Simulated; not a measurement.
Results at the PBE0-D4/def2-TZVP geometry: HOMO energy (PBE0/def2-TZVPP) -6.82 eV; HOMO energy (ωB97M-V/def2-TZVPP) -8.98 eV; LUMO energy (ωB97M-V/def2-TZVPP) 0.06 eV.

Each molecule was computed in one conformer, which needn't be the lowest.

**Question.** Which molecule gave them?
A. `B/C(O)=C/C`
B. `CBC(C)=O`
C. `CB/C=C/O`
D. `CBC(C)N`

**Answer.** A. The others give `CBC(C)=O`: -7.00, -9.35, 1.03; `CBC(C)N`: -6.73, -9.14, 1.18; `CB/C=C/O`: -7.24, -9.41, 0.87.

Wall time of a run on species here: PBE0-D4/def2-TZVP vibrational analysis, 72 s. It ran on 4 threads of Intel Xeon 6975P-C. Shared host; development build.
